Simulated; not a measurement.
Program: an electronic-structure code.

Input:

```yaml
crystal:
  periodic: [false, false, false]
  atoms:
    - { symbol: B, position_ang: [-0.016239, 0.011117, 0.080483] }
    - { symbol: "N", position_ang: [-0.016126, -0.001447, 1.464377] }
    - { symbol: H, position_ang: [-0.848874, -0.081866, 2.01173] }
    - { symbol: H, position_ang: [0.833093, 0.070623, 1.990361] }
    - { symbol: F, position_ang: [1.111572, 0.119446, -0.597836] }
    - { symbol: Cl, position_ang: [-1.531126, -0.117874, -0.829116] }
basis:
  gaussian: { orbitals: "6-31G*" }
hamiltonian:
  xc: { name: BHLYP }
md:
  timestep: 3.0
  n_steps: 25
  ensemble: nvt_langevin
  temperature: 3000.0
  initial_velocities: maxwell_boltzmann
  seed: 263922
  temperature_schedule: [{ n_steps: 500, end_temperature: 100.0 }]
```

Launched with:

```bash
$ dft run input.yaml --threads 1 --pin off --max-ram 2048MiB --backend cpu --events-out ev --progress --plain --runs-dir out
```

Task: Does this input run?

Result: The input was rejected before any iteration.

```
Error: invalid value for `md.temperature_schedule`: takes 500 steps (the sum of its n_steps), more than the run's md.n_steps: 25 — raise that, or shorten the schedule
```

Run time: the BHLYP/6-31G* dynamics run behind this (6 atoms in its input) lasted 0.03 s of wall time on one thread of Intel Xeon Platinum 8488C (Sapphire Rapids). The host was shared with other jobs. The program was a development build.
